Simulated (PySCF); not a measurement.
## Ionisation energy of Ra⁵¹⁺ by level of theory

Ra⁵¹⁺ [Kr] 4d1 (2D) → Ra⁵²⁺ [Kr] (1S), as a difference of total energies. Calculation: PySCF 2.14, in an even-tempered Gaussian basis (17 s from 6.6 bohr⁻², ratio 2.5; 11 p from 8.6 bohr⁻², ratio 2.5; 8 d from 8.6 bohr⁻², ratio 2.5; 4 f from 35 bohr⁻², ratio 2.7; 3 g from 53 bohr⁻², ratio 2.7); no relativity, point nucleus. Correlated levels: outer shells: [Ar] 3d10 frozen; virtual orbitals above 40 to 60 times the deepest correlated orbital energy dropped. The calculations carry no spin-orbit coupling.

| method | ionisation energy (eV) |
| --- | --- |
| UHF | 2836.7 |
| LDA | 2840.2 |
| PBE | 2840.3 |
| PBE0 | 2839.8 |
| r2SCAN | 2839.1 |
| PW91 | 2840.7 |
| BLYP | 2840.3 |
| MP2 (outer shells) | 2836.2 |
| SCS-MP2 (outer shells) | 2836.2 |

A first-order spin-orbit estimate (lowest level to lowest level, LS coupling) adds 25.300 eV.

The gap to the reference is mostly relativistic.

First order in ζ underestimates the shift of j = l − 1/2 levels at high Z.

For comparison: 2876 ± 4 eV (theoretical estimate listed by NIST; NIST Atomic Spectra Database, ionization energies).
